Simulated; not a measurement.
CHOS (SMILES O=C=[SH+]), charge +1, singlet, geometry from GFN2-xTB; CCSD/STO-3G.

Starting point, a job that works:

Here is a job for the program.
Input:
```yaml
crystal:
  periodic: [false, false, false]
  atoms:
    - {symbol: O, position_ang: [-0.34180530, 0.10102109, -1.68704513]}
    - {symbol: C, position_ang: [-0.13121664, 0.04098022, -0.58326032]}
    - {symbol: S, position_ang: [0.27585043, -0.09473859, 0.97470948]}
    - {symbol: H, position_ang: [-0.89186473, 0.46176743, 1.40057134]}
basis:
  gaussian:
    orbitals: STO-3G
total_charge: 1
magnetization: {spin_polarized: false}
correlation: {method: ccsd}
```

It converges to -504.93342 Eh.

Edit:
```diff
   atoms:
-    - {symbol: O, position_ang: [-0.34180530, 0.10102109, -1.68704513]}
+    - {symbol: O, position: [-0.34180530, 0.10102109, -1.68704513]}
```

What does the program do after this edit?

position was typed without its unit. The program stops before any SCF cycle: `Error: invalid value for 'crystal.atoms': an atom of a molecule in open space has symbol and position_ang alone`.

Edit:
Input:
```diff
   atoms:
-    - {symbol: O, position_ang: [-0.34180530, 0.10102109, -1.68704513]}
-    - {symbol: C, position_ang: [-0.13121664, 0.04098022, -0.58326032]}
-    - {symbol: S, position_ang: [0.27585043, -0.09473859, 0.97470948]}
-    - {symbol: H, position_ang: [-0.89186473, 0.46176743, 1.40057134]}
+    - {symbol: O, position_ang: [-0.64591840, 0.19090219, -3.18805326]}
+    - {symbol: C, position_ang: [-0.24796351, 0.07744139, -1.10220226]}
+    - {symbol: S, position_ang: [0.52128176, -0.17902999, 1.84193397]}
+    - {symbol: H, position_ang: [-1.68538008, 0.87261398, 2.64669625]}
 basis:
```

Predict the outcome of the edited job.

Coordinates in bohr were typed under position_ang. The run stops with an error: `Error: not converged in 300 cycles: update norm 2.431e-3, energy change -3.392e-3 eV, smallest ratio of the change in the update to the step in singles and doubles: 2.2e-3`.

Edit:
```diff
 correlation: {method: ccsd}
+kpoints:
+  mp_grid: {grid: [1, 1, 1]}
```

What happens when this is run?

A plane-wave key was typed in a Gaussian-basis run. The program stops before any SCF cycle: `Error: invalid value for 'basis.gaussian': such a run doesn't read kpoints; remove what it names`.

Edit:
```diff
 magnetization: {spin_polarized: false}
-correlation: {method: ccsd}
+correlation: {method: "DLPNO-CCSD(T)"}
```

What does the program do after this edit?

The method is typed in another program's spelling. The program stops before any SCF cycle: `Error: YAML parse error: error: line 13 column 23: unknown variant 'DLPNO-CCSD(T)', expected one of mp2, rpa, ccsd, ccsd_t, bccd, bccd_t, ccsdt, ccsdt_q, ccsdt_q_b, ccsdtq, fci, sc_nevpt2, fic_nevpt4_sd, fic_mrcisd_q, fic_mrcisd_q_relaxed`.
